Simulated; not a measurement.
`C=C[SiH2][SiH2]F` + NH₃ → `N[SiH2]F` + `C=C[SiH3]`  (cleavage of the Si–Si bond)

Isolated molecules relaxed with PBE0-D4/def2-TZVP; ΔE leaves out vibrations. CBS: MP2 limit from def2 TZ/QZ plus the TZ coupled-cluster correction, frozen cores. This one scheme is used for every species. Functionals use def2-TZVPP. Each species was taken in one conformer, which may not be the lowest.

`C=C[SiH2][SiH2]F`:

```xyz
12

C    -0.154    1.896    1.382
C     0.387    1.292    0.327
Si    0.736   -0.534    0.259
Si   -0.630   -1.580   -1.337
F    -0.388   -0.893   -2.773
H    -0.403    1.352    2.289
H    -0.369    2.961    1.389
H     0.612    1.893   -0.552
H     2.161   -0.793   -0.090
H     0.444   -1.142    1.588
H    -2.071   -1.425   -1.006
H    -0.325   -3.029   -1.476
```

NH₃:

Cartesian coordinates in Å:
```
N -0.265 0.015 -0.096
H 0.215 -0.804 -0.447
H 0.283 0.821 -0.373
H -0.233 -0.032 0.915
```

`N[SiH2]F`:

Cartesian coordinates in Å:
```
N -0.704 0.483 0.607
Si 0.371 -0.265 -0.470
F 1.617 -0.996 0.229
H -1.379 -0.043 1.137
H -0.497 1.367 1.039
H 0.953 0.777 -1.344
H -0.361 -1.323 -1.199
```

`C=C[SiH3]`:

Z-matrix (Å, degrees):
```
Si
C 1 1.859
H 1 1.488 2 110.8
H 1 1.487 2 109.0 3 -120.3
H 1 1.488 2 110.8 3 119.3
C 2 1.330 1 123.1 3 120.2
H 2 1.089 1 118.8 3 -59.8
H 6 1.087 2 122.2 1 -180.0
H 6 1.087 2 121.7 1 0.0
```

CCSD(T)/CBS gives -80.1 kJ/mol.

Q: Another level gave -78.4 kJ/mol. Which?
A. SCS-MP2/def2-TZVPP
B. revPBE-D4/def2-TZVPP
C. r2SCANh/def2-TZVPP
D. BLYP-D4/def2-TZVPP

A: C. r2SCANh -78.4, SCS-MP2/def2-TZVPP -89.7, revPBE-D4 -60.8, BLYP-D4 -72.8 kJ/mol.

Largest T1 diagnostic among the species: 0.012.

In def2-TZVPP, CCSD(T) changes the Hartree–Fock value by +17.6 kJ/mol (the triples alone add +2.6 kJ/mol) and MP2 changes it by +10.6 kJ/mol. The D4 term adds +4.7 kJ/mol with B3LYP and +3.0 kJ/mol with PBE0; it sums over pairs of atoms, weighted by their polarisabilities, and B3LYP, whose exchange is more repulsive, gets the larger term. Leaving LDA and LC-ωPBE aside and taking each functional with its dispersion term where it has one, the values, not all of them listed here, spread over 25.2 kJ/mol, from CAM-B3LYP-D4 to revPBE-D4. LDA lies −8.7 kJ/mol from PBE without D4.

B3LYP here is the variant with VWN-RPA as its local correlation; programs differ in this.

CCSD(T)/CBS has its own doubt, a few kJ/mol and more with outer-core shells, so smaller differences from it don't rank the levels.

Wall times of runs on species here (4 to 12 atoms): LC-wPBE/def2-TZVPP single point, 0.75 s on 2 threads; BLYP-D4/def2-TZVPP single point (4 runs), 0.46 to 2.5 s each on 2 to 4 threads; PBE0-D4/def2-TZVPP single point (4 runs), 0.46 to 4.1 s each on 2 to 4 threads; CAM-B3LYP-D4/def2-TZVPP single point (4 runs), 0.56 to 4.8 s each on 2 to 4 threads; PBE0-D4/def2-TZVP relaxation (4 runs), 2.4 to 40 s each on 2 to 4 threads; PBE0-D4/def2-TZVP vibrational analysis (4 runs), 7.5 s to 3.4 min each on 2 to 4 threads. They ran on AMD EPYC 7R13 or Arm Neoverse V1 (where recorded). Some hosts were shared with other jobs. The program was a development build.
